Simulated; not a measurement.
Consider the substitution at a C–Si bond: `C[SiH2]BCl` + `O[CH2][ZnH]` → `CO[CH2][ZnH]` + `[SiH3]BCl`.

Program: an electronic-structure code. Geometries: PBE0-D4/def2-TZVP. ΔE: electronic, gas phase. CBS: MP2 limit from def2 TZ/QZ plus the TZ coupled-cluster correction, frozen cores. This one scheme is used for every species. Functionals use def2-TZVPP. Scalar relativity is left out up to krypton. One conformer a species, not always the lowest.

```tsv
level	ΔE (eV)
LDA (SPW92)	0.69
PBE-D4	0.73
revPBE-D4	0.72
r2SCANh-D4	0.74
BHLYP-D4	0.66
PBE0	0.72
BHLYP	0.63
CCSD/CBS(def2)	0.72
```

Problem. What does CCSD(T)/CBS give? (An estimate is asked.)

Solution. The program gave: +0.73 eV. The listed levels differ from it by -0.04, 0.00, -0.01, 0.01, -0.07, -0.01, -0.10, -0.01 eV.

Largest T1 diagnostic among the species: 0.014.

In def2-TZVPP, CCSD(T) changes the Hartree–Fock value by +0.12 eV (the triples alone add +0.01 eV) and MP2 by +0.17 eV. At CCSD(T), def2-SVP lies −0.27 eV from the extrapolated value and def2-TZVPP −0.05 eV.

Wall-clock times of runs on species here: PBE0-D4/def2-TZVP vibrational analysis (4 runs), 48 to 98 s each. They ran on 2 to 4 threads of various AMD EPYC, Arm Neoverse and Intel Xeon processors. Shared hosts; development build.
